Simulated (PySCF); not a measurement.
In(F)2(Cl)(SH2) (ClF2H2InS), SMILES S.[F][In]([F])[Cl] (of its parts, which are bonded in the computed structure), neutral, multiplicity 1.

Coordinates come from a PBE-D3(BJ)/def2-SVP optimisation. The def2 effective core potentials stand for the cores of In; spin–orbit coupling is left out.

Calculation: PySCF with TDA-PBE/def2-SVPD.

Vertical excitations.  State labels are in the subgroup Cs.

```csv
state,symmetry,energy (eV),λ (nm),f,main pairs
S1,A",4.52,274,0.012,HOMO→LUMO 98 %
S2,A',4.57,271,0.022,"HOMO−1→LUMO 83 %, HOMO−2→LUMO 16 %"
S3,A',4.93,251,0.112,"HOMO−2→LUMO 78 %, HOMO−1→LUMO 14 %"
S4,A",5.06,245,0.012,HOMO−3→LUMO 96 %
S5,A",5.10,243,0.000,HOMO−5→LUMO 99 %
S6,A',5.18,239,0.032,HOMO−4→LUMO 91 %
S7,A',5.91,210,0.019,HOMO−6→LUMO 89 %
S8,A',6.28,197,0.001,HOMO→LUMO+1 99 %
S9,A",6.33,196,0.000,HOMO−1→LUMO+1 97 %
S10,A',6.52,190,0.061,"HOMO−7→LUMO 50 %, HOMO−1→LUMO+2 26 %"
T1,A",4.14,300,0,HOMO→LUMO 100 %
T2,A',4.16,298,0,HOMO−1→LUMO 100 %
T3,A',4.39,282,0,HOMO−2→LUMO 99 %
T4,A',4.73,262,0,HOMO−4→LUMO 99 %
```
Triplets are in the Tamm–Dancoff approximation.
